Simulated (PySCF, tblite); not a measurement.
Isomers of C6H9PS. All values are computed: GFN2-xTB (tblite) harmonic vibrations without scaling, gas phase. Against measured fundamentals such values can be off by several per cent, at times by over 20. Modes of hydrogen on phosphorus can be 10 to 20 % off. One conformer each.

Electronic energies: PBE0/pcSseg-1 single points on the GFN2-xTB geometries (PySCF, gas phase).

```json
{"SMILES": "CC(C)c1pccs1", "electronic energy, lowest = 0 (kcal/mol)": "2.1"}
{"SMILES": "CCc1pcc(C)s1", "electronic energy, lowest = 0 (kcal/mol)": "0.0"}
{"SMILES": "C#CC[P@](C)(=S)C=C", "electronic energy, lowest = 0 (kcal/mol)": "38.0"}
{"SMILES": "CC(C)c1cscp1", "electronic energy, lowest = 0 (kcal/mol)": "2.9"}
{"SMILES": "C=CP1(=S)CC=CC1", "electronic energy, lowest = 0 (kcal/mol)": "5.1"}
{"SMILES": "C#CP1CCSCC1", "electronic energy, lowest = 0 (kcal/mol)": "39.1"}
{"SMILES": "CCPc1cccs1", "electronic energy, lowest = 0 (kcal/mol)": "6.9"}
{"SMILES": "CCC1=CC=C[P@H]1=S", "electronic energy, lowest = 0 (kcal/mol)": "10.5"}
```

Q: How do GFN2-xTB zero-point energies change the relative energies?

A: 
```csv
SMILES,ZPE (kcal/mol),of it from modes above 1550 cm⁻¹,electronic (kcal/mol),"with ZPE, lowest = 0 (kcal/mol)",lowest mode (cm⁻¹),rings
CCc1pcc(C)s1,83.2,38.8,0.0,0.0,36,1
CC(C)c1pccs1,83.5,39.1,2.1,2.4,34,1
CC(C)c1cscp1,83.5,39.1,2.9,3.2,28,1
C=CP1(=S)CC=CC1,81.5,43.6,5.1,3.4,66,1
CCPc1cccs1,81.4,38.1,6.9,5.1,28,1
CCC1=CC=C[P@H]1=S,81.8,40.1,10.5,9.1,59,1
C#CC[P@](C)(=S)C=C,78.9,44.9,38.0,33.7,54,0
C#CP1CCSCC1,81.8,41.8,39.1,37.7,85,1
```

The zero-point energies span 4.6 kcal/mol, from `C#CC[P@](C)(=S)C=C` to `CC(C)c1pccs1`. The order is unchanged.

Q: And how do the electronic energies of GFN2-xTB itself compare?

A: `CCc1pcc(C)s1` 4.1; `CC(C)c1pccs1` 5.7; `CC(C)c1cscp1` 6.2; `C=CP1(=S)CC=CC1` 7.5; `CCPc1cccs1` 8.4; `CCC1=CC=C[P@H]1=S` 0.0; `C#CC[P@](C)(=S)C=C` 39.7; `C#CP1CCSCC1` 39.7 kcal/mol, lowest = 0. Against the energies above, taken from the same isomer `CCc1pcc(C)s1`, the largest difference is 14.6 kcal/mol.

Q: What do entropy and thermal enthalpy add at 298.15 K and 1 bar (rigid rotor, harmonic oscillator, one conformer each)?

A: 
```csv
SMILES,point group,symmetry number,S (cal/(mol K)),H − H(0) (kcal/mol),ZPE + H − H(0) − TS (kcal/mol)
CCc1pcc(C)s1,C1,1,97.8,6.59,60.7
CC(C)c1pccs1,Cs,1,94.1,6.26,61.8
CC(C)c1cscp1,Cs,1,94.6,6.28,61.6
C=CP1(=S)CC=CC1,Cs,1,94.6,6.38,59.7
CCPc1cccs1,C1,1,96.6,6.37,59.0
CCC1=CC=C[P@H]1=S,C1,1,94.1,6.26,60.1
C#CC[P@](C)(=S)C=C,C1,1,103.5,7.60,55.6
C#CP1CCSCC1,Cs,1,93.0,6.35,60.5
```

Wall times with 17 atoms in the input, where recorded: PBE0/pcSseg-1 NMR shielding in PySCF (8 runs), 31 to 90 s each. They ran on one thread of various Arm Neoverse and Intel Xeon processors (where recorded). Some hosts were shared, so the times are rough.
